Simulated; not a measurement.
**Molecular dynamics of CH6BClN2**

input.yaml

```yaml
crystal:
  periodic: [false, false, false]
  atoms:
    - { symbol: B, position_ang: [0.219, -1.024, 0.8657] }
    - { symbol: "N", position_ang: [-0.3706, 0.5255, 0.1581] }
    - { symbol: C, position_ang: [-0.574, 0.6311, -1.2733] }
    - { symbol: "N", position_ang: [1.3685, -0.459, 1.2562] }
    - { symbol: H, position_ang: [0.8479, 0.655, 0.7128] }
    - { symbol: Cl, position_ang: [-0.6896, -2.4534, 0.8202] }
    - { symbol: H, position_ang: [-1.1373, 0.944, 0.6713] }
    - { symbol: H, position_ang: [0.3051, 0.2316, -1.7776] }
    - { symbol: H, position_ang: [-0.7045, 1.6753, -1.5703] }
    - { symbol: H, position_ang: [-1.4491, 0.0631, -1.6074] }
    - { symbol: H, position_ang: [2.1845, -0.7892, 1.7444] }
magnetization:
  spin_polarized: true
basis:
  gaussian: { orbitals: "6-31G*" }
hamiltonian:
  xc: pbe
md:
  timestep: 0.5
  n_steps: 150
  ensemble: nve
  temperature: 300.0
  initial_velocities: maxwell_boltzmann
  seed: 939730
```

Run as:

```bash
$ dft run input.yaml --threads 2 --pin off --max-ram 3072MiB --backend cpu --events-out ev --progress --plain --runs-dir out
```

It starts from a rough guess of a transition structure, not a stationary point.

Output, in part (one step line in 2, the closing report, with atoms numbered from 0):

```
md step     0: t =     0.00 fs  T =   300.0 K  F+E_penalty+E_count = -17302.42799286 eV  E_kin = 0.349002 eV  conserved = -17302.07899087 eV  (32 SCF iters)
md step     2: t =     1.00 fs  T =   251.7 K  F+E_penalty+E_count = -17302.36996748 eV  E_kin = 0.292821 eV  conserved = -17302.07714623 eV  (36 SCF iters)
md step     4: t =     2.00 fs  T =   242.8 K  F+E_penalty+E_count = -17302.35867114 eV  E_kin = 0.282401 eV  conserved = -17302.07626975 eV  (35 SCF iters)
md step     6: t =     3.00 fs  T =   313.1 K  F+E_penalty+E_count = -17302.44197795 eV  E_kin = 0.364202 eV  conserved = -17302.07777605 eV  (34 SCF iters)
md step     8: t =     4.00 fs  T =   395.6 K  F+E_penalty+E_count = -17302.53918844 eV  E_kin = 0.460234 eV  conserved = -17302.07895426 eV  (34 SCF iters)
md step    10: t =     5.00 fs  T =   431.9 K  F+E_penalty+E_count = -17302.58079025 eV  E_kin = 0.502500 eV  conserved = -17302.07829013 eV  (34 SCF iters)
md step    12: t =     6.00 fs  T =   450.1 K  F+E_penalty+E_count = -17302.60059201 eV  E_kin = 0.523667 eV  conserved = -17302.07692457 eV  (33 SCF iters)
md step    14: t =     7.00 fs  T =   517.9 K  F+E_penalty+E_count = -17302.67880219 eV  E_kin = 0.602505 eV  conserved = -17302.07629728 eV  (33 SCF iters)
md step    16: t =     8.00 fs  T =   669.7 K  F+E_penalty+E_count = -17302.85599141 eV  E_kin = 0.779032 eV  conserved = -17302.07695972 eV  (33 SCF iters)
md step    18: t =     9.00 fs  T =   878.2 K  F+E_penalty+E_count = -17303.09986076 eV  E_kin = 1.021590 eV  conserved = -17302.07827110 eV  (31 SCF iters)
md step    20: t =    10.00 fs  T =  1089.0 K  F+E_penalty+E_count = -17303.34565277 eV  E_kin = 1.266930 eV  conserved = -17302.07872281 eV  (32 SCF iters)
md step    22: t =    11.00 fs  T =  1284.7 K  F+E_penalty+E_count = -17303.57313242 eV  E_kin = 1.494530 eV  conserved = -17302.07860220 eV  (31 SCF iters)
md step    24: t =    12.00 fs  T =  1463.3 K  F+E_penalty+E_count = -17303.78238917 eV  E_kin = 1.702287 eV  conserved = -17302.08010198 eV  (31 SCF iters)
md step    26: t =    13.00 fs  T =  1562.4 K  F+E_penalty+E_count = -17303.89911354 eV  E_kin = 1.817651 eV  conserved = -17302.08146269 eV  (31 SCF iters)
md step    28: t =    14.00 fs  T =  1530.8 K  F+E_penalty+E_count = -17303.86164810 eV  E_kin = 1.780878 eV  conserved = -17302.08076999 eV  (33 SCF iters)
md step    30: t =    15.00 fs  T =  1407.6 K  F+E_penalty+E_count = -17303.71682275 eV  E_kin = 1.637501 eV  conserved = -17302.07932210 eV  (31 SCF iters)
md step    32: t =    16.00 fs  T =  1273.5 K  F+E_penalty+E_count = -17303.55948916 eV  E_kin = 1.481465 eV  conserved = -17302.07802444 eV  (33 SCF iters)
md step    34: t =    17.00 fs  T =  1199.2 K  F+E_penalty+E_count = -17303.47248423 eV  E_kin = 1.395112 eV  conserved = -17302.07737181 eV  (32 SCF iters)
md step    36: t =    18.00 fs  T =  1215.3 K  F+E_penalty+E_count = -17303.49174762 eV  E_kin = 1.413801 eV  conserved = -17302.07794626 eV  (32 SCF iters)
md step    38: t =    19.00 fs  T =  1287.5 K  F+E_penalty+E_count = -17303.57718423 eV  E_kin = 1.497764 eV  conserved = -17302.07942007 eV  (33 SCF iters)
md step    40: t =    20.00 fs  T =  1343.5 K  F+E_penalty+E_count = -17303.64276032 eV  E_kin = 1.562928 eV  conserved = -17302.07983238 eV  (32 SCF iters)
md step    42: t =    21.00 fs  T =  1368.5 K  F+E_penalty+E_count = -17303.67039937 eV  E_kin = 1.592012 eV  conserved = -17302.07838716 eV  (30 SCF iters)
md step    44: t =    22.00 fs  T =  1418.8 K  F+E_penalty+E_count = -17303.73000592 eV  E_kin = 1.650495 eV  conserved = -17302.07951068 eV  (31 SCF iters)
md step    46: t =    23.00 fs  T =  1444.7 K  F+E_penalty+E_count = -17303.76271587 eV  E_kin = 1.680663 eV  conserved = -17302.08205330 eV  (32 SCF iters)
md step    48: t =    24.00 fs  T =  1343.8 K  F+E_penalty+E_count = -17303.64376514 eV  E_kin = 1.563302 eV  conserved = -17302.08046335 eV  (33 SCF iters)
md step    50: t =    25.00 fs  T =  1179.3 K  F+E_penalty+E_count = -17303.44976341 eV  E_kin = 1.371949 eV  conserved = -17302.07781480 eV  (32 SCF iters)
md step    52: t =    26.00 fs  T =  1075.6 K  F+E_penalty+E_count = -17303.32858759 eV  E_kin = 1.251338 eV  conserved = -17302.07725005 eV  (33 SCF iters)
md step    54: t =    27.00 fs  T =  1064.9 K  F+E_penalty+E_count = -17303.31715558 eV  E_kin = 1.238828 eV  conserved = -17302.07832740 eV  (32 SCF iters)
md step    56: t =    28.00 fs  T =  1091.6 K  F+E_penalty+E_count = -17303.34974860 eV  E_kin = 1.269845 eV  conserved = -17302.07990322 eV  (32 SCF iters)
md step    58: t =    29.00 fs  T =  1079.2 K  F+E_penalty+E_count = -17303.33569661 eV  E_kin = 1.255529 eV  conserved = -17302.08016788 eV  (33 SCF iters)
md step    60: t =    30.00 fs  T =  1033.7 K  F+E_penalty+E_count = -17303.27962328 eV  E_kin = 1.202580 eV  conserved = -17302.07704346 eV  (32 SCF iters)
md step    62: t =    31.00 fs  T =  1105.0 K  F+E_penalty+E_count = -17303.36122505 eV  E_kin = 1.285537 eV  conserved = -17302.07568758 eV  (31 SCF iters)
md step    64: t =    32.00 fs  T =  1336.8 K  F+E_penalty+E_count = -17303.63603909 eV  E_kin = 1.555174 eV  conserved = -17302.08086549 eV  (31 SCF iters)
md step    66: t =    33.00 fs  T =  1501.5 K  F+E_penalty+E_count = -17303.82997369 eV  E_kin = 1.746784 eV  conserved = -17302.08318960 eV  (32 SCF iters)
md step    68: t =    34.00 fs  T =  1470.6 K  F+E_penalty+E_count = -17303.79160262 eV  E_kin = 1.710770 eV  conserved = -17302.08083259 eV  (32 SCF iters)
md step    70: t =    35.00 fs  T =  1342.9 K  F+E_penalty+E_count = -17303.64037925 eV  E_kin = 1.562270 eV  conserved = -17302.07810908 eV  (32 SCF iters)
md step    72: t =    36.00 fs  T =  1254.6 K  F+E_penalty+E_count = -17303.53704399 eV  E_kin = 1.459575 eV  conserved = -17302.07746913 eV  (30 SCF iters)
md step    74: t =    37.00 fs  T =  1236.9 K  F+E_penalty+E_count = -17303.51838159 eV  E_kin = 1.438951 eV  conserved = -17302.07943065 eV  (32 SCF iters)
md step    76: t =    38.00 fs  T =  1191.7 K  F+E_penalty+E_count = -17303.46815481 eV  E_kin = 1.386348 eV  conserved = -17302.08180638 eV  (32 SCF iters)
md step    78: t =    39.00 fs  T =  1012.9 K  F+E_penalty+E_count = -17303.25868153 eV  E_kin = 1.178303 eV  conserved = -17302.08037875 eV  (31 SCF iters)
md step    80: t =    40.00 fs  T =   780.0 K  F+E_penalty+E_count = -17302.98306334 eV  E_kin = 0.907351 eV  conserved = -17302.07571271 eV  (32 SCF iters)
md step    82: t =    41.00 fs  T =   699.0 K  F+E_penalty+E_count = -17302.88924320 eV  E_kin = 0.813222 eV  conserved = -17302.07602148 eV  (32 SCF iters)
md step    84: t =    42.00 fs  T =   764.5 K  F+E_penalty+E_count = -17302.96899217 eV  E_kin = 0.889397 eV  conserved = -17302.07959483 eV  (33 SCF iters)
md step    86: t =    43.00 fs  T =   816.2 K  F+E_penalty+E_count = -17303.02937526 eV  E_kin = 0.949552 eV  conserved = -17302.07982348 eV  (33 SCF iters)
md step    88: t =    44.00 fs  T =   822.9 K  F+E_penalty+E_count = -17303.03563116 eV  E_kin = 0.957351 eV  conserved = -17302.07828045 eV  (33 SCF iters)
md step    90: t =    45.00 fs  T =   852.4 K  F+E_penalty+E_count = -17303.06894194 eV  E_kin = 0.991588 eV  conserved = -17302.07735356 eV  (32 SCF iters)
md step    92: t =    46.00 fs  T =   951.8 K  F+E_penalty+E_count = -17303.18491776 eV  E_kin = 1.107244 eV  conserved = -17302.07767349 eV  (33 SCF iters)
md step    94: t =    47.00 fs  T =  1100.8 K  F+E_penalty+E_count = -17303.36019978 eV  E_kin = 1.280614 eV  conserved = -17302.07958599 eV  (34 SCF iters)
md step    96: t =    48.00 fs  T =  1202.5 K  F+E_penalty+E_count = -17303.48078858 eV  E_kin = 1.398956 eV  conserved = -17302.08183245 eV  (32 SCF iters)
md step    98: t =    49.00 fs  T =  1166.9 K  F+E_penalty+E_count = -17303.43785962 eV  E_kin = 1.357536 eV  conserved = -17302.08032391 eV  (32 SCF iters)
md step   100: t =    50.00 fs  T =  1078.6 K  F+E_penalty+E_count = -17303.33176127 eV  E_kin = 1.254742 eV  conserved = -17302.07701904 eV  (33 SCF iters)
md step   102: t =    51.00 fs  T =  1071.5 K  F+E_penalty+E_count = -17303.32630212 eV  E_kin = 1.246572 eV  conserved = -17302.07973035 eV  (31 SCF iters)
md step   104: t =    52.00 fs  T =  1039.8 K  F+E_penalty+E_count = -17303.29156415 eV  E_kin = 1.209629 eV  conserved = -17302.08193499 eV  (31 SCF iters)
md step   106: t =    53.00 fs  T =   880.2 K  F+E_penalty+E_count = -17303.10354876 eV  E_kin = 1.023972 eV  conserved = -17302.07957690 eV  (31 SCF iters)
md step   108: t =    54.00 fs  T =   692.7 K  F+E_penalty+E_count = -17302.88265980 eV  E_kin = 0.805853 eV  conserved = -17302.07680663 eV  (32 SCF iters)
md step   110: t =    55.00 fs  T =   616.9 K  F+E_penalty+E_count = -17302.79365210 eV  E_kin = 0.717636 eV  conserved = -17302.07601596 eV  (31 SCF iters)
md step   112: t =    56.00 fs  T =   696.7 K  F+E_penalty+E_count = -17302.88787623 eV  E_kin = 0.810514 eV  conserved = -17302.07736235 eV  (32 SCF iters)
md step   114: t =    57.00 fs  T =   862.7 K  F+E_penalty+E_count = -17303.08362034 eV  E_kin = 1.003600 eV  conserved = -17302.08002067 eV  (30 SCF iters)
md step   116: t =    58.00 fs  T =   989.3 K  F+E_penalty+E_count = -17303.23178172 eV  E_kin = 1.150914 eV  conserved = -17302.08086722 eV  (31 SCF iters)
md step   118: t =    59.00 fs  T =  1059.9 K  F+E_penalty+E_count = -17303.31001417 eV  E_kin = 1.233024 eV  conserved = -17302.07698989 eV  (30 SCF iters)
md step   120: t =    60.00 fs  T =  1242.3 K  F+E_penalty+E_count = -17303.52212834 eV  E_kin = 1.445178 eV  conserved = -17302.07695041 eV  (31 SCF iters)
md step   122: t =    61.00 fs  T =  1527.9 K  F+E_penalty+E_count = -17303.85999717 eV  E_kin = 1.777476 eV  conserved = -17302.08252097 eV  (32 SCF iters)
md step   124: t =    62.00 fs  T =  1669.2 K  F+E_penalty+E_count = -17304.02565544 eV  E_kin = 1.941868 eV  conserved = -17302.08378770 eV  (32 SCF iters)
md step   126: t =    63.00 fs  T =  1586.0 K  F+E_penalty+E_count = -17303.92632944 eV  E_kin = 1.845064 eV  conserved = -17302.08126593 eV  (32 SCF iters)
md step   128: t =    64.00 fs  T =  1398.4 K  F+E_penalty+E_count = -17303.70548636 eV  E_kin = 1.626787 eV  conserved = -17302.07869956 eV  (32 SCF iters)
md step   130: t =    65.00 fs  T =  1247.1 K  F+E_penalty+E_count = -17303.52843433 eV  E_kin = 1.450823 eV  conserved = -17302.07761096 eV  (31 SCF iters)
md step   132: t =    66.00 fs  T =  1194.9 K  F+E_penalty+E_count = -17303.46849893 eV  E_kin = 1.390061 eV  conserved = -17302.07843829 eV  (32 SCF iters)
md step   134: t =    67.00 fs  T =  1201.4 K  F+E_penalty+E_count = -17303.47804120 eV  E_kin = 1.397616 eV  conserved = -17302.08042547 eV  (32 SCF iters)
md step   136: t =    68.00 fs  T =  1182.2 K  F+E_penalty+E_count = -17303.45515944 eV  E_kin = 1.375291 eV  conserved = -17302.07986830 eV  (32 SCF iters)
md step   138: t =    69.00 fs  T =  1177.0 K  F+E_penalty+E_count = -17303.44575620 eV  E_kin = 1.369237 eV  conserved = -17302.07651935 eV  (32 SCF iters)
md step   140: t =    70.00 fs  T =  1315.8 K  F+E_penalty+E_count = -17303.60940251 eV  E_kin = 1.530762 eV  conserved = -17302.07864061 eV  (31 SCF iters)
md step   142: t =    71.00 fs  T =  1499.7 K  F+E_penalty+E_count = -17303.82764040 eV  E_kin = 1.744695 eV  conserved = -17302.08294585 eV  (32 SCF iters)
md step   144: t =    72.00 fs  T =  1522.7 K  F+E_penalty+E_count = -17303.85407977 eV  E_kin = 1.771431 eV  conserved = -17302.08264888 eV  (31 SCF iters)
md step   146: t =    73.00 fs  T =  1378.2 K  F+E_penalty+E_count = -17303.68275918 eV  E_kin = 1.603326 eV  conserved = -17302.07943290 eV  (32 SCF iters)
md step   148: t =    74.00 fs  T =  1217.6 K  F+E_penalty+E_count = -17303.49319282 eV  E_kin = 1.416536 eV  conserved = -17302.07665664 eV  (32 SCF iters)
md step   150: t =    75.00 fs  T =  1179.6 K  F+E_penalty+E_count = -17303.44868985 eV  E_kin = 1.372328 eV  conserved = -17302.07636153 eV  (32 SCF iters)
Total energy: -17303.44871646 eV, -635.8900116310 hartree
Atom 0 at     0.197277    -0.674263     0.756472 Å, force    -7.083012    -0.470966    -3.056830 eV/Å
Atom 1 at    -0.709983     0.320092     0.054811 Å, force     1.619001    -2.371049     4.363631 eV/Å
Atom 2 at    -0.432128     0.760887    -1.269573 Å, force    -0.613758     0.459215    -0.679904 eV/Å
Atom 3 at     1.425301    -0.601592     1.177393 Å, force     5.954816     1.102157     0.940724 eV/Å
Atom 4 at     2.001452     0.284828     0.938941 Å, force    -0.853851    -2.006258     0.791333 eV/Å
Atom 5 at    -0.654427    -2.438580     0.922161 Å, force     0.660587     1.098382     0.268985 eV/Å
Atom 6 at    -1.558376     0.359343     0.691827 Å, force     0.494849     0.462780    -2.235752 eV/Å
Atom 7 at     0.631953     1.180046    -1.297838 Å, force    -1.073920    -0.156921    -0.309719 eV/Å
Atom 8 at    -1.205798     1.569772    -1.469949 Å, force     0.996472    -0.578415    -0.540794 eV/Å
Atom 9 at    -0.502912    -0.100734    -2.044065 Å, force    -0.037886     1.179396     0.650532 eV/Å
Atom 10 at     1.912476    -1.496059     1.425797 Å, force    -0.063297     1.281680    -0.192207 eV/Å
Dipole moment:     0.521863     0.566000    -0.017993 e Å
```

The run went to its last step. The conserved energy stayed within 0.45 meV per atom of its start (net change 0.24 meV per atom), so the integration is sound. The kinetic energy rose, since the run started high on the potential surface and went downhill. A run of 0.075 ps of so small a system gives no equilibrium averages. The orbitals were unrestricted but ended closed-shell.

The planned step would form N2–H5 and break B1–N2, N4–H5. These pairs go: N2–H5 1.35 → 2.85 Å, B1–N2 1.80 → 1.52 Å, N4–H5 1.34 → 1.08 Å. In the last frame they stand as before the step (other bonds may differ from the relaxed reactants and products). It ends as one piece, CH6BClN2. Pairs count as bonded within 1.25 times the sum of covalent radii (0.12 Å more for H–H).

Last frame:

```xyz
11
Properties=species:S:1:pos:R:3
B 0.197 -0.674 0.756
N -0.710 0.320 0.055
C -0.432 0.761 -1.270
N 1.425 -0.602 1.177
H 2.002 0.285 0.939
Cl -0.654 -2.439 0.922
H -1.558 0.359 0.692
H 0.632 1.180 -1.298
H -1.206 1.570 -1.470
H -0.503 -0.101 -2.044
H 1.913 -1.496 1.426
```

The run took 11 min on 2 threads of Arm Neoverse N1 (shared host), peak memory 0.16 GiB.
